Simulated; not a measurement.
Reactions of `CC(F)CCl`.

Isolated molecules relaxed with PBE0-D4/def2-TZVP; ΔE leaves out vibrations. CBS: MP2 limit from def2 TZ/QZ plus the TZ coupled-cluster correction, frozen cores. This one scheme is used for every species. Each species was taken in one conformer, which may not be the lowest.

Q: Order these by ΔE at CCSD(T)/CBS, lowest first. (Best estimate.)
A. `CC(F)CCl` + `OBCl` → `OB(Cl)CCl` + `CCF`
B. `CC(F)CCl` + CH₃OH → `COC(C)F` + `CCl`
C. `CC(F)CCl` + SiH₄ → `CC([SiH3])CCl` + H–F
D. `CC(F)CCl` + HCl → `ClCCl` + `CCF`
E. `CC(F)CCl` + HCl → `CC(F)Cl` + `CCl`

A: C (-59.7 kJ/mol), A (-28.6 kJ/mol), B (+0.4 kJ/mol), E (+28.2 kJ/mol), D (+54.2 kJ/mol).

Largest T1 diagnostic: 0.012, for `OBCl`.

Wall times of runs on species here: PBE0-D4/def2-TZVP vibrational analysis (11 runs), 1.2 s to 3.5 min each. They ran on 2 to 4 threads of Arm Neoverse N1 or Arm Neoverse V1 (where recorded). Some shared hosts; development build.
